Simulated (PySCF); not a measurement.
NICS in rings of unrelated molecules.

Probes without a nucleus sit at each ring's centroid and 1 Å off its mean plane on both sides; NICS is minus the shielding there, NICSzz its component along the normal. Level: GIAO PBE0/pcSseg-1 (PySCF, non-relativistic, gas phase) on the GFN2-xTB geometries, one conformer each. Atom numbers follow the mapped SMILES.

Question: Order these rings by mean NICS(1)zz, lowest (most negative) first (ppm).
A. ring C3–C4–P8 in `[CH2:1]=[CH:2][C:3]1=[C:4]([CH:5]([CH3:6])[CH3:7])[P:8]1[CH3:9]`
B. ring P4–C5–C6–C7–C8 in `[CH2:1]=[C:2]([CH3:3])[P:4]1[CH2:5][CH2:6][CH:7]=[C:8]1[CH3:9]`
C. ring C2–C3–P4–C5–S8 in `[CH3:1][c:2]1[cH:3][p:4][c:5]([C:6]#[N:7])[s:8]1`
D. ring P3–C6–C7–C8–C9 in `[CH3:1][CH2:2][P:3]1(=[N:4][CH3:5])[CH2:6][CH2:7][CH2:8][CH2:9]1`
E. ring P3–C5–C6–C7–C8–C9 in `[CH3:1][N:2]=[P:3]1([CH3:4])[CH2:5][CH2:6][CH2:7][CH2:8][CH2:9]1`
F. ring P2–C3–C4 in `[O:1]=[PH:2]1[CH2:3][CH2:4]1`
G. ring C4–C5–C6–O9 in `[O:1]=[C:2]([OH:3])[C:4]1=[CH:5][C:6]([F:7])([F:8])[O:9]1`

Answer: C (-22.8), A (-16.3), F (-12.2), B (-3.4), D (-1.8), E (3.9), G (5.4).

```json
{"SMILES": "Cc1cpc(C#N)s1", "ring": "5-membered ring with P and S; formal bonds all aromatic", "NICS(0)": "-10.9", "NICS(1)": "-10.7", "NICS(1)zz": "-22.8", "HOMA": "0.72", "rms pucker (Å)": "0.00", "ring atoms with four or more neighbours": "0"}
{"SMILES": "C=CC1=C(C(C)C)P1C", "ring": "3-membered ring with P; formal bonds 1 double, 2 single", "NICS(0)": "-27.5", "NICS(1)": "-8.1", "NICS(1)zz": "-16.3", "HOMA": "-1.02", "rms pucker (Å)": "0.00", "ring atoms with four or more neighbours": "0"}
{"SMILES": "O=[PH]1CC1", "ring": "3-membered ring with P; formal bonds all single", "NICS(0)": "-22.8", "NICS(1)": "-6.7", "NICS(1)zz": "-12.2", "HOMA": "–", "rms pucker (Å)": "0.00", "ring atoms with four or more neighbours": "3"}
{"SMILES": "C=C(C)P1CCC=C1C", "ring": "5-membered ring with P; formal bonds 1 double, 4 single", "NICS(0)": "-3.0", "NICS(1)": "-3.8", "NICS(1)zz": "-3.4", "HOMA": "–", "rms pucker (Å)": "0.12", "ring atoms with four or more neighbours": "2"}
{"SMILES": "CCP1(=NC)CCCC1", "ring": "5-membered ring with P; formal bonds all single", "NICS(0)": "-4.7", "NICS(1)": "-3.8", "NICS(1)zz": "-1.8", "HOMA": "–", "rms pucker (Å)": "0.20", "ring atoms with four or more neighbours": "5"}
{"SMILES": "CN=P1(C)CCCCC1", "ring": "6-membered ring with P; formal bonds all single", "NICS(0)": "-2.0", "NICS(1)": "-2.1", "NICS(1)zz": "3.9", "HOMA": "–", "rms pucker (Å)": "0.28", "ring atoms with four or more neighbours": "6"}
{"SMILES": "O=C(O)C1=CC(F)(F)O1", "ring": "4-membered ring with O; formal bonds 1 double, 3 single", "NICS(0)": "-2.6", "NICS(1)": "-0.7", "NICS(1)zz": "5.4", "HOMA": "–", "rms pucker (Å)": "0.00", "ring atoms with four or more neighbours": "1"}
```

NICS(0) gives another order. The isotropic NICS(1) ties some rings at the printed digit and otherwise keeps the order. HOMA uses Krygowski's 1993 parameters; it is left out where a ring has a four-coordinate atom, a triple bond, no multiple bond or a kind of bond without parameters. NICS(1) and NICS(1)zz are means over the two faces.

Time and hardware: 7 timed runs behind this (PBE0/pcSseg-1 NMR shielding; inputs of 9 to 25 atoms) took 6.7 s to 2.4 min of wall time each (median 46 s), on one thread of Arm Neoverse V2 (where recorded). Some hosts were shared with other jobs, which can slow a run.
